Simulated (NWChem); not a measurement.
```
                 SMILES  formula  geometry optimised at
-  --------------------  -------  ---------------------
A  [NH2][In]([NH2])[OH]  InN2H5O          PBE0/def2-SVP
B     [OH][Sb]([OH])[F]  SbH2O2F          PBE0/def2-SVP
C       [Cd]([Br])[SeH]  CdHSeBr          PBE0/def2-SVP
D           O[Te][SiH3]  SiH4TeO          PBE0/def2-SVP
```

Task: Rank by dipole moment, lowest first, as NWChem gives it at PBE/3-21G, non-relativistic. Flexible species stand in one conformer each, which need not be the lowest.

Result: B (0.94 D), C (1.25 D), D (1.66 D), A (2.89 D)
